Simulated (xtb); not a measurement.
Intended: C4H9Cl3Sn, triplet, at the geometry of the source list (GFN-xTB shapes and energies of metal compounds can be far from the true ones) (a higher spin typed on purpose: for a closed-shell molecule this is an excited state), xtb with GFN2-xTB with ALPB(water).

Input for xtb:
```
$ xtb mol.xyz --gfn 2 --chrg 0 --uhf 2 --alpb water --json

# file mol.xyz
17
C    -2.55570000    0.21460000    0.05930000
C    -1.07930000    0.34140000   -0.29060000
C    -0.31020000   -0.93140000    0.04990000
C     1.08890000   -0.96070000   -0.48800000
Sn    2.46520000    0.66390000    0.34860000
Cl    2.88530000    2.37870000   -1.19710000
Cl    1.72010000    1.73630000    2.30180000
Cl    4.57080000   -0.20270000    0.90680000
H    -3.03530000   -0.54530000   -0.55730000
H    -3.06480000    1.16040000   -0.09950000
H    -2.67630000   -0.06830000    1.10360000
H    -0.64780000    1.17620000    0.26630000
H    -0.97110000    0.56080000   -1.35220000
H    -0.30980000   -1.08030000    1.13240000
H    -0.83350000   -1.78830000   -0.39220000
H     1.62230000   -1.87260000   -0.23250000
H     1.13130000   -0.78260000   -1.55940000
```

What the program printed (banner, timings and long lists left out):

```
########################################################################
[ERROR] Program stopped due to fatal error
-2- reading geometry input 'mol.xyz' failed
-1- Error: Atom number missmatch in xyz file
 --> mol.xyz:1:1-2
  |
1 | 17
  | ^^ found 16 atoms in input
  |
########################################################################
```

Q: Diagnose this run.

A: The XYZ file lacks its comment line. The program stops before any SCF cycle: `-1- Error: Atom number missmatch in xyz file`. Mend: add the second line.
```diff
 17
+
```
The mended run converges to -28.93973 Eh.
